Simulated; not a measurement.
Input:

Input:
```yaml
crystal:
  periodic: [false, false, false]
  atoms:
    - {symbol: Si, position_ang: [0.80197483, -0.19760247, 0.60595417]}
    - {symbol: H, position_ang: [2.06331240, -0.51011346, -0.15628702]}
    - {symbol: Cl, position_ang: [-0.78182117, 0.19273812, -0.48982772]}
basis:
  gaussian:
    orbitals: def2-TZVPD
hamiltonian:
  xc: {name: B3LYP}
total_charge: 1
magnetization: {spin_polarized: true, initial_magnetization: 1}
output: {forces: true}
```

What final total energy does it print?

-750.00718 Eh (B3LYP/def2-TZVPD). The basis has 98 functions.
